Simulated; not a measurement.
Species: Ts. Configuration: [Rn] 5f14 6d10 7s2 7p5 (a chosen configuration; the ground configuration is not known).

All-electron calculation, scalar-relativistic Kohn-Sham, PBE, spin-polarised, spherical densities, finite nucleus; open shells are filled with parallel spins first (spin-orbit coupling, left out, can overturn this in heavy ions); Fermi nuclear charge, rms radius 6.13 fm (estimated from 0.836 A^(1/3) + 0.57 fm). Program: a radial shooting solver on a logarithmic mesh with Libxc functionals.

Energy parts (hartree):
| part | energy |
|---|---|
| total | -52888.6588 |
| kinetic | 73095.8005 |
| electron-nucleus | -143706.9646 |
| Hartree | 18465.9922 |
| exchange-correlation | -743.4870 |

Orbitals (lengths in bohr, moments of r in powers of bohr; <r^-3> diverges for s and p1/2):
\begin{tabular}{lrrrr}
orbital & occ. & eigenvalue (hartree) & <r^4> & <r^-3> \\ \hline
1s up & 1 & -7984.772 & 4.632e-08 & - \\
1s down & 1 & -7984.771 & 4.632e-08 & - \\
2s up & 1 & -1663.792 & 5.446e-06 & - \\
2s down & 1 & -1663.792 & 5.446e-06 & - \\
2p up & 3 & -1206.181 & 7.365e-06 & 144500 \\
2p down & 3 & -1206.181 & 7.365e-06 & 144500 \\
3s up & 1 & -451.2060 & 0.0001966 & - \\
3s down & 1 & -451.2057 & 0.0001966 & - \\
3p up & 3 & -329.9228 & 0.0003175 & 38800 \\
3p down & 3 & -329.9226 & 0.0003175 & 38800 \\
3d up & 5 & -263.1973 & 0.0002612 & 3164 \\
3d down & 5 & -263.1971 & 0.0002612 & 3164 \\
4s up & 1 & -132.2382 & 0.003645 & - \\
4s down & 1 & -132.2378 & 0.003645 & - \\
4p up & 3 & -93.08509 & 0.006332 & 11490 \\
4p down & 3 & -93.08477 & 0.006332 & 11490 \\
4d up & 5 & -67.75842 & 0.007742 & 888.9 \\
4d down & 5 & -67.75810 & 0.007742 & 888.9 \\
4f up & 7 & -45.15360 & 0.006835 & 208.5 \\
4f down & 7 & -45.15329 & 0.006835 & 208.5 \\
5s up & 1 & -36.19910 & 0.05085 & - \\
5s down & 1 & -36.19851 & 0.05085 & - \\
5p up & 3 & -23.01562 & 0.09753 & 3398 \\
5p down & 3 & -23.01508 & 0.09752 & 3398 \\
5d up & 5 & -13.62195 & 0.1620 & 236.2 \\
5d down & 5 & -13.62128 & 0.1620 & 236.2 \\
5f up & 7 & -5.15154 & 0.3244 & 43.09 \\
5f down & 7 & -5.15064 & 0.3244 & 43.10 \\
6s up & 1 & -7.57309 & 0.7789 & - \\
6s down & 1 & -7.57158 & 0.7789 & - \\
6p up & 3 & -3.78855 & 1.943 & 769.7 \\
6p down & 3 & -3.78724 & 1.940 & 769.7 \\
6d up & 5 & -1.14766 & 6.679 & 37.19 \\
6d down & 5 & -1.14348 & 6.577 & 37.38 \\
7s up & 1 & -0.90908 & 22.64 & - \\
7s down & 1 & -0.89569 & 22.30 & - \\
7p up & 3 & -0.23552 & 139.1 & 78.68 \\
7p down & 2 & -0.21566 & 147.0 & 78.38 \\
\end{tabular}

The highest occupied level is 7p down at -5.868 eV. The density falls to 0.001 e/bohr^3 at r = 4.85 bohr. The spin density at the nucleus is -67.13 e/bohr^3 (1s -2.50, 2s 1.23, 3s 0.77, 4s 0.21, 5s 0.65, 6s 0.36, 7s -67.84). Summed over all electrons, <r^2> = 97.51 bohr^2, which gives a Langevin (diamagnetic) susceptibility term of -77.2 x 10^-6 cm^3/mol. The electron density at the nucleus is 6.518e+07 e/bohr^3 (large components only). Spin moment in Bohr magnetons: 1.

Run time: the run behind this needed 0.42 s on one thread (processor not recorded).
